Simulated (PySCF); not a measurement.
Species: C₆H₄ClF.
Atom-mapped SMILES: `[F:1][c:2]1[cH:3][cH:4][cH:5][cH:6][c:7]1[Cl:8]`

Geometry (PBE0-D3(BJ)/def2-SVP, Å), atoms numbered from 1 in this order:
```xyz
12
C6H4ClF angstrom
F      1.1617    1.0260    2.1627
C      0.5636    0.5299    1.0895
C     -0.6656    1.0376    0.6901
C     -1.2916    0.5174   -0.4406
C     -0.6855   -0.5075   -1.1656
C      0.5467   -1.0161   -0.7611
C      1.1763   -0.4994    0.3700
Cl     2.6999   -1.1093    0.8963
H     -1.1128    1.8402    1.2797
H     -2.2578    0.9175   -0.7543
H     -1.1721   -0.9175   -2.0528
H      1.0371   -1.8190   -1.3139
```

Probes without a nucleus sit at each ring's centroid and 1 Å off its mean plane on both sides; NICS is minus the shielding there, NICSzz its component along the normal. Level: GIAO PBE0/pcSseg-1 (PySCF, non-relativistic, gas phase) on the PBE0-D3(BJ)/def2-SVP geometry, one conformer.

Ring bond lengths (Å), with Mayer bond orders in brackets: C2–C3 1.389 (1.44), C3–C4 1.393 (1.41), C4–C5 1.394 (1.43), C5–C6 1.393 (1.44), C6–C7 1.394 (1.36), C7–C2 1.397 (1.25).

What do the NICS probes read (ppm)?

```csv
ring,type,NICS(0),"NICS(1), two faces","NICS(1)zz, two faces",rms pucker (Å),"centre to ring atoms, mean (Å)"
C2–C3–C4–C5–C6–C7,6-membered carbocycle; formal bonds all aromatic,-10.5,-11.2 / -11.2,-26.8 / -26.8,0.00,1.39
```

What do they say, and how far can they be read as aromaticity?

- C2–C3–C4–C5–C6–C7: mean NICS(1)zz -26.8 ppm, shielded. For a flat ring without four-coordinate atoms the NICS criterion counts such a value as aromatic.

How equal are the bonds by HOMA? HOMA = 1 − mean of α(R − Ropt)² over the ring bonds, with Krygowski's 1993 parameters (CC: Ropt 1.388 Å, α 257.7 Å⁻²).

- C2–C3–C4–C5–C6–C7: HOMA 0.99 = 1 − EN − GEO, with mean bond length 1.393 Å, EN = α(Ropt − mean)² = 0.007 and GEO = α × variance = 0.002. The geometric and the magnetic index point the same way.

At the first NICS(1) probe listed for ring C2–C3–C4–C5–C6–C7, 1 Å off the ring, what do the in-plane components average?

The isotropic value is a third of the trace: (3 × -11.2 − (-26.8))/2 = -3.4 ppm.

Give the inner angles of the rings and the Hirshfeld charges of the ring atoms.

- C2–C3–C4–C5–C6–C7: C2 120.6° (+0.079 e), C3 119.6° (-0.063 e), C4 120.1° (-0.043 e), C5 120.1° (-0.049 e), C6 120.0° (-0.053 e), C7 119.5° (-0.006 e); sum 720.0° against 720° for a flat convex ring.

On Intel Xeon at 2.30 GHz, one thread (shared host), this took 20 s (with the writing of density and orbital grids) and 1.0 GiB of memory at its peak. This is the whole shielding run at PBE0/pcSseg-1, SCF included.
